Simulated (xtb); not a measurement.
All values below come from GFN2-xTB (xtb).

```
xtb start.xyz --ohess tight --gfn 2 --chrg 0 --uhf 0 --iterations 400

# start.xyz
21

Ca    -0.003600    -0.007100    -0.001000
C      0.004700     1.196900     2.144400
C     -1.137100     0.368700     2.151700
C     -0.701600    -0.972500     2.159600
C      0.707800    -0.973200     2.158200
C      1.144700     0.366800     2.148800
H      0.005300     2.270900     2.298500
H     -2.156900     0.702200     2.311400
H     -1.332900    -1.839100     2.324300
H      1.338500    -1.841000     2.319200
H      2.165900     0.698700     2.303700
C     -0.001000     1.202000    -2.153700
C      1.137500     0.371900    -2.156000
C      0.700500    -0.968400    -2.152700
C     -0.710000    -0.966800    -2.147900
C     -1.143400     0.375900    -2.148800
H     -0.000100     2.275300    -2.311300
H      2.158900     0.701700    -2.315400
H      1.329200    -1.838000    -2.314800
H     -1.342600    -1.833300    -2.309600
H     -2.163600     0.708400    -2.308700
```

Output:

```
[...]
    16   6 C        3.773    -0.099    22.427     6.748
    17   1 H        0.926     0.031     2.569     2.507
    18   1 H        0.926     0.031     2.569     2.506
    19   1 H        0.926     0.031     2.567     2.506
    20   1 H        0.926     0.031     2.566     2.505
    21   1 H        0.926     0.031     2.568     2.506

 Mol. C6AA /au·bohr⁶  :       5766.003721
 Mol. C8AA /au·bohr⁸  :     218978.641209
 Mol. α(0) /au        :        127.030242

Wiberg/Mayer (AO) data.
largest (>0.10) Wiberg bond orders for each atom

 ---------------------------------------------------------------------------
     #   Z sym  total        # sym  WBO       # sym  WBO       # sym  WBO
 ---------------------------------------------------------------------------
     1  20 Ca   2.029 --    15 C    0.165    14 C    0.164     3 C    0.164
                             2 C    0.163    16 C    0.163     4 C    0.163
                             6 C    0.163     5 C    0.163    13 C    0.162
                            12 C    0.162
     2   6 C    3.978 --     6 C    1.333     3 C    1.333     7 H    0.930
                             1 Ca   0.163
     3   6 C    3.978 --     4 C    1.333     2 C    1.333     8 H    0.930
                             1 Ca   0.164
     4   6 C    3.978 --     5 C    1.333     3 C    1.333     9 H    0.930
                             1 Ca   0.163
     5   6 C    3.978 --     6 C    1.333     4 C    1.333    10 H    0.930
                             1 Ca   0.163
     6   6 C    3.978 --     5 C    1.333     2 C    1.333    11 H    0.930
                             1 Ca   0.163
     7   1 H    0.998 --     2 C    0.930
     8   1 H    0.998 --     3 C    0.930
     9   1 H    0.998 --     4 C    0.930
    10   1 H    0.998 --     5 C    0.930
    11   1 H    0.998 --     6 C    0.930
    12   6 C    3.978 --    13 C    1.335    16 C    1.334    17 H    0.930
                             1 Ca   0.162
    13   6 C    3.978 --    12 C    1.335    14 C    1.333    18 H    0.930
                             1 Ca   0.162
    14   6 C    3.978 --    13 C    1.333    15 C    1.332    19 H    0.930
                             1 Ca   0.164
    15   6 C    3.979 --    16 C    1.332    14 C    1.332    20 H    0.930
                             1 Ca   0.165
    16   6 C    3.978 --    12 C    1.334    15 C    1.332    21 H    0.930
                             1 Ca   0.163
    17   1 H    0.998 --    12 C    0.930
    18   1 H    0.998 --    13 C    0.930
    19   1 H    0.998 --    14 C    0.930
    20   1 H    0.998 --    15 C    0.930
    21   1 H    0.998 --    16 C    0.930
 ---------------------------------------------------------------------------

Topologies differ in total number of bonds
Writing topology from bond orders to xtbtopo.mol

molecular dipole:
                 x           y           z       tot (Debye)
 q only:       -0.004      -0.008      -0.000
   full:       -0.005      -0.011       0.000       0.030
molecular quadrupole (traceless):
                xx          xy          yy          xz          yz          zz
 q only:        5.393       0.000       5.394      -0.025       0.024     -10.787
  q+dip:        8.557      -0.000       8.557      -0.042       0.021     -17.114
   full:        7.327      -0.000       7.327      -0.034       0.027     -14.653

           -------------------------------------------------
          |                Geometry Summary                 |
           -------------------------------------------------

      molecular mass/u    :      170.2647890
   center of mass at/Å    :       -0.0006485      -0.0015082       0.0000279
  moments of inertia/u·Å² :        0.2248166E+03   0.7208193E+03   0.7208247E+03
rotational constants/cm⁻¹ :        0.7498392E-01   0.2338677E-01   0.2338659E-01

 * 30 selected distances

     #   Z          #   Z                                           value/Å
     1  20 Ca       2   6 C                                       2.4595187
     1  20 Ca       3   6 C                                       2.4597283
     2   6 C        3   6 C                                       1.4099086
     1  20 Ca       4   6 C                                       2.4620676
     3   6 C        4   6 C                                       1.4098369
     1  20 Ca       5   6 C                                       2.4630180
     4   6 C        5   6 C                                       1.4097079
     1  20 Ca       6   6 C                                       2.4614063
     2   6 C        6   6 C                                       1.4098133
     5   6 C        6   6 C                                       1.4096678
     2   6 C        7   1 H                                       1.0852402
     3   6 C        8   1 H                                       1.0852339
     4   6 C        9   1 H                                       1.0851939
     5   6 C       10   1 H                                       1.0851894
     6   6 C       11   1 H                                       1.0852188
     1  20 Ca      12   6 C                                       2.4651300 (max)
     1  20 Ca      13   6 C                                       2.4639370
    12   6 C       13   6 C                                       1.4094453
     1  20 Ca      14   6 C                                       2.4590865
    13   6 C       14   6 C                                       1.4097580
     1  20 Ca      15   6 C                                       2.4574739
    14   6 C       15   6 C                                       1.4101427
     1  20 Ca      16   6 C                                       2.4609702
    12   6 C       16   6 C                                       1.4095815
    15   6 C       16   6 C                                       1.4100194
    12   6 C       17   1 H                                       1.0851803 (min)
    13   6 C       18   1 H                                       1.0851959
    14   6 C       19   1 H                                       1.0852413
    15   6 C       20   1 H                                       1.0852515
    16   6 C       21   1 H                                       1.0852234

 * 3 distinct bonds (by element types)

   Z      Z             #   av. dist./Å        max./Å        min./Å
Molecule has the following symmetry elements: (C5) 5*(C2) (S5) 6*(sigma)
It seems to be the D5h point group
   1 H    6 C          10     1.0852169     1.0852515     1.0851803
   6 C    6 C          10     1.4097881     1.4101427     1.4094453
   6 C   20 Ca         10     2.4612337     2.4651300     2.4574739

           -------------------------------------------------
          |               Frequency Printout                |
           -------------------------------------------------
 projected vibrational frequencies (cm⁻¹)
eigval :       -0.00    -0.00     0.00     0.00     0.00     0.00
eigval :       -5.73    14.19    14.52   115.23   115.36   156.22
eigval :      156.40   161.31   315.15   571.41   571.50   572.32
eigval :      572.43   639.40   639.45   654.39   654.43   712.20
eigval :      720.95   757.94   758.21   758.46   758.77   820.62
eigval :      820.62   820.76   820.77  1026.26  1026.28  1026.43
eigval :     1026.44  1054.73  1054.86  1055.61  1055.76  1173.55
eigval :     1184.45  1208.83  1208.84  1384.49  1384.54  1385.63
eigval :     1385.69  1399.06  1399.16  1402.13  1402.21  2983.63
eigval :     2983.83  2989.36  2989.54  3003.88  3003.91  3012.08
eigval :     3012.11  3019.20  3020.23
 reduced masses (amu)
   1: 10.08   2: 11.05   3: 13.58   4: 15.96   5: 17.04   6: 17.24   7:  9.49   8: 26.36
   9: 26.33  10: 10.64  11: 10.64  12: 16.56  13: 16.61  14: 11.19  15: 33.20  16: 11.15
  17: 11.14  18: 11.13  19: 11.12  20:  2.86  21:  2.86  22:  3.40  23:  3.40  24:  1.95
  25:  1.92  26:  2.68  27:  2.68  28:  2.69  29:  2.69  30:  9.87  31:  9.87  32:  9.87
  33:  9.87  34:  3.70  35:  3.70  36:  3.66  37:  3.66  38:  2.20  39:  2.20  40:  2.21
  41:  2.20  42: 11.06  43: 11.08  44:  3.56  45:  3.56  46: 11.39  47: 11.39  48: 11.39
  49: 11.39  50:  9.21  51:  9.21  52:  9.23  53:  9.23  54:  1.77  55:  1.77  56:  1.77
  57:  1.77  58:  1.88  59:  1.88  60:  1.88  61:  1.88  62:  1.94  63:  1.94
 IR intensities (km·mol⁻¹)
   1:  0.00   2:  0.00   3:  0.00   4:  0.00   5:  0.00   6:  0.00   7:  0.03   8: 16.12
   9: 15.91  10:  0.00  11:  0.00  12:  4.03  13:  4.03  14:  0.06  15: 92.19  16:  0.00
  17:  0.00  18:  0.00  19:  0.00  20:  0.01  21:  0.00  22: 29.31  23: 29.32  24:256.81
  25:  0.01  26:  0.00  27:  0.00  28:  0.00  29:  0.00  30:  0.00  31:  0.00  32:  0.00
  33:  0.00  34: 27.70  35: 27.61  36:  0.01  37:  0.02  38:  0.00  39:  0.00  40:  0.00
  41:  0.01  42: 45.30  43:  0.00  44:  0.00  45:  0.00  46:  0.05  47:  0.05  48:  0.06
  49:  0.07  50: 47.68  51: 47.66  52:  0.01  53:  0.00  54:  0.03  55:  0.03  56:  0.01
  57:  0.02  58:236.95  59:237.12  60:  0.00  61:  0.02  62:  0.06  63: 19.91
 Raman intensities (Ä⁴*amu⁻¹)
   1:  0.00   2:  0.00   3:  0.00   4:  0.00   5:  0.00   6:  0.00   7:  0.00   8:  0.00
   9:  0.00  10:  0.00  11:  0.00  12:  0.00  13:  0.00  14:  0.00  15:  0.00  16:  0.00
  17:  0.00  18:  0.00  19:  0.00  20:  0.00  21:  0.00  22:  0.00  23:  0.00  24:  0.00
  25:  0.00  26:  0.00  27:  0.00  28:  0.00  29:  0.00  30:  0.00  31:  0.00  32:  0.00
  33:  0.00  34:  0.00  35:  0.00  36:  0.00  37:  0.00  38:  0.00  39:  0.00  40:  0.00
  41:  0.00  42:  0.00  43:  0.00  44:  0.00  45:  0.00  46:  0.00  47:  0.00  48:  0.00
  49:  0.00  50:  0.00  51:  0.00  52:  0.00  53:  0.00  54:  0.00  55:  0.00  56:  0.00
  57:  0.00  58:  0.00  59:  0.00  60:  0.00  61:  0.00  62:  0.00  63:  0.00
 output can be read by thermo (or use thermo option).
 writing <g98.out> molden fake output.
 recommended (thermochemical) frequency scaling factor: 1.0
           -------------------------------------------------
          |             Thermodynamic Functions             |
           -------------------------------------------------

d5h symmetry found (for desy threshold:  0.10E+00) used in thermo
 inverting freq            1   5.7347353695634000

          ...................................................
          :                      SETUP                      :
          :.................................................:
          :  # frequencies                          57      :
          :  # imaginary freq.                       0      :
          :  linear?                             false      :
          :  only rotor calc.                    false      :
          :  symmetry                              d5h      :
          :  rotational number                      10      :
          :  scaling factor                  1.0000000      :
          :  rotor cutoff                   50.0000000 cm⁻¹ :
          :  imag. cutoff                  -20.0000000 cm⁻¹ :
          :.................................................:

    mode    ω/cm⁻¹     T·S(HO)/kcal·mol⁻¹    T·S(FR)/kcal·mol⁻¹   T·S(vib)
   ------------------------------------------------------------------------
       1      5.73    -2.71790 (  0.02%)    -1.69649 ( 99.98%)    -1.69667
       2     14.19    -2.18108 (  0.65%)    -1.42897 ( 99.35%)    -1.43382
       3     14.52    -2.16747 (  0.71%)    -1.42218 ( 99.29%)    -1.42744
       4    115.23    -0.94778 ( 96.58%)    -0.80914 (  3.42%)    -0.94303
       5    115.36    -0.94712 ( 96.59%)    -0.80880 (  3.41%)    -0.94240
       6    156.22    -0.77371 ( 98.96%)    -0.71900 (  1.04%)    -0.77314
       7    156.40    -0.77307 ( 98.97%)    -0.71866 (  1.03%)    -0.77251
       8    161.31    -0.75563 ( 99.09%)    -0.70951 (  0.91%)    -0.75521
   ------------------------------------------------------------------------

   temp. (K)  partition function   enthalpy   heat capacity  entropy
                                   cal/mol     cal/K/mol   cal/K/mol   J/K/mol
 298.15  VIB  0.812E+06             5619.590     33.545     37.439
         ROT  0.826E+05              888.752      2.981     25.479
         INT  0.670E+11             6508.342     36.526     62.918
         TR   0.215E+28             1481.254      4.968     41.286
         TOT                        7989.5958    41.4939   104.2038   435.9887

       T/K    H(0)-H(T)+PV         H(T)/Eh          T*S/Eh         G(T)/Eh
   ------------------------------------------------------------------------
    298.15    0.127322E-01    0.167514E+00    0.495106E-01    0.118004E+00
   ------------------------------------------------------------------------

         :::::::::::::::::::::::::::::::::::::::::::::::::::::
         ::                  THERMODYNAMIC                  ::
         :::::::::::::::::::::::::::::::::::::::::::::::::::::
         :: total free energy         -26.794015892686 Eh   ::
         ::.................................................::
         :: total energy              -26.912019684256 Eh   ::
         :: zero point energy           0.154782144000 Eh   ::
         :: G(RRHO) w/o ZPVE           -0.036778352431 Eh   ::
         :: G(RRHO) contrib.            0.118003791570 Eh   ::
         :::::::::::::::::::::::::::::::::::::::::::::::::::::
imag cut-off (cm-1) :    5.00
 found            1  significant imaginary frequency
 writing imag mode distorted coords to xtbhess.xyz
 for further optimization.

optimized geometry written to: xtbopt.xyz

           -------------------------------------------------
          | TOTAL ENERGY              -26.912019684256 Eh   |
          | TOTAL ENTHALPY            -26.744505308886 Eh   |
          | TOTAL FREE ENERGY         -26.794015892686 Eh   |
          | GRADIENT NORM               0.000151681869 Eh/α |
          | HOMO-LUMO GAP               2.986657764139 eV   |
           -------------------------------------------------

------------------------------------------------------------------------
```

Cost: around 1.8 core-seconds (rough).
